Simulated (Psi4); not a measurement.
Intended: Zr, triplet (core potentials on Zr), HF/def2-SV(P) (Psi4).

Psi4 was given this input:
```
memory 2 GB

molecule mol {
0 3
  Zr    0.000000    0.000000    0.000000
}

set basis 6-311g**
set reference uhf

energy('scf')
print_variables()
```

What the program printed (banner, timings and long lists left out):

```
Traceback (most recent call last):
  File "psi4", line 375, in <module>
  File "<string>", line 22, in <module>
  File "site-packages/psi4/driver/driver.py", line 533, in energy
  File "site-packages/psi4/driver/procrouting/proc.py", line 2760, in run_scf
  File "site-packages/psi4/driver/procrouting/proc.py", line 1934, in scf_helper
  File "site-packages/psi4/driver/p4util/python_helpers.py", line 229, in _core_wavefunction_build
  File "site-packages/psi4/driver/p4util/python_helpers.py", line 169, in _pybuild_basis
  File "site-packages/psi4/driver/qcdb/libmintsbasisset.py", line 722, in pyconstruct
  File "site-packages/psi4/driver/qcdb/libmintsbasisset.py", line 976, in construct

psi4.driver.qcdb.exceptions.BasisSetNotFound: BasisSet::construct: Unable to find a basis set for atom 1 for key BASIS among:
  Shell Entries: ['ZR']
  Basis Sets: [('6-311G**', '6-311G**', None)]
  File Path: tmpnsjrks97, tmpnsjrks97, basis
  Input Blocks:

Printing out the relevant lines from the Psithon --> Python processed input file:
      Zr    0.000000    0.000000    0.000000
    ""","mol")
    core.IO.set_default_namespace("mol")
    core.set_global_option("BASIS", "6-311g**")
    core.set_global_option("REFERENCE", "uhf")
--> energy('scf')
    print_variables()

!----------------------------------------------------------------------------------!
!                                                                                  !
!  BasisSet::construct: Unable to find a basis set for atom 1 for key BASIS among: !
!   Shell Entries: ['ZR']                                                          !
!   Basis Sets: [('6-311G**', '6-311G**', None)]                                   !
!   File Path: tmpnsjrks97,      !
!     tmpnsjrks97,               !
!     basis                                          !
!   Input Blocks:                                                                  !
!                                                                                  !
!----------------------------------------------------------------------------------!

QcdbException BasisSetNotFound: BasisSet::construct: Unable to find a basis set for atom 1 for key BASIS among:
  Shell Entries: ['ZR']
  Basis Sets: [('6-311G**', '6-311G**', None)]
  File Path: tmpnsjrks97, tmpnsjrks97, basis
  Input Blocks:
```

Task: What went wrong, and how is it mended?

Result: 6-311G** has no functions for one of the elements. The program stops before any SCF cycle: `psi4.driver.qcdb.exceptions.BasisSetNotFound: BasisSet::construct: Unable to find a basis set for atom 1 for key BASIS among:`. Mend: use a set that covers all elements, such as def2-SV(P).
```diff
-set basis 6-311g**
+set basis def2-sv(p)
 set reference uhf
```
The mended run converges, but with its occupations left to the default guess, which can land on an excited triplet: check them against the atom's 4d²5s² ground state before using the energy.
